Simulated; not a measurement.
Reactions of C8H16 (`CC(C)=CC(C)(C)C`).

Isolated molecules relaxed with PBE0-D4/def2-TZVP; ΔE leaves out vibrations. CCSD(T)/CBS adds triple-zeta CCSD(T) − MP2 to the extrapolated MP2 energy (def2 sets, frozen cores). This one scheme is used for every species. DFT in def2-TZVPP. Each species was taken in one conformer, which may not be the lowest.

| reaction | PBE0-D4 (eV) | r2SCAN-D4 (eV) | PBE-D4 (eV) |
| --- | --- | --- | --- |
| `CC(C)=CC(C)(C)C` → `C=CCCCCCC` | 0.20 | 0.23 | 0.23 |
| `CC(C)=CC(C)(C)C` + `O[Si]O` → `CC(C)(C)O[Si]O` + isobutene | 0.18 | 0.12 | 0.17 |
| `CC(C)=CC(C)(C)C` + `C[Si](C)(F)F` → `CC(C)(C)C[Si](C)(F)F` + isobutene | 0.02 | 0.02 | 0.03 |
| `CC(C)=CC(C)(C)C` + H₂ → isobutene + `CC(C)C` | -0.70 | -0.69 | -0.66 |
| `CC(C)=CC(C)(C)C` → `CC[C@@H]1CCC[C@H]1C` | -0.75 | -0.62 | -0.62 |

(1) Give the CCSD(T)/CBS values in the same order. (Best estimate.)

Largest T1 diagnostic: 0.015, for `O[Si]O`.

Answers

(1) Computed: 0.21, 0.22, 0.03, -0.64, -0.62 eV.

Wall times of runs on species here: PBE0-D4/def2-TZVP vibrational analysis (5 runs), 0.15 s to 2 min each. They ran on 2 to 4 threads of various Arm Neoverse and Intel Xeon processors (where recorded). Some shared hosts; development build.
